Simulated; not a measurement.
The numbers below are computed, except where a source is named.
Species: the tungsten ion W2+. Configuration: [Xe] 4f14 5d4. Code: a radial shooting solver on a logarithmic mesh with Libxc functionals. Model: Dirac Kohn-Sham, BLYP, spin-unpolarised, spherical densities, point nucleus; open shells are shared between the two j in proportion to 2j + 1; speed of light set to 274.072 atomic units (2 times the physical value, a model run).

Normalised radial functions P(r) = r R(r) (large component), r in bohr:

```
   r/bohr * 4f5/2 (the largest magnitude, 1.31, reaches the edge; | marks zero)
 0.002502 *
 0.003364 *
 0.004486 *
 0.005984 *
 0.008045 *
  0.01073 *
  0.01431 *
  0.01924 *
  0.02566 *
  0.03423 *
  0.04602 |*
  0.06138 | *
  0.08186 |   *
   0.1101 |        *
   0.1468 |                 *
   0.1958 |                             *
   0.2632 |                                           *
   0.3511 |                                                     *
   0.4683 |                                                      *
   0.6245 |                                              *
   0.8397 |                                *
     1.12 |                   *
    1.494 |         *
    2.008 |   *
    2.679 |*
    3.573 *
    4.803 *
    6.406 *
```

4f5/2: eigenvalue -55.348 eV, 0 radial nodes, <r> = 0.592 bohr, 90 % of the charge inside 0.976 bohr.

The run behind this needed 0.14 s on one thread (processor not recorded).
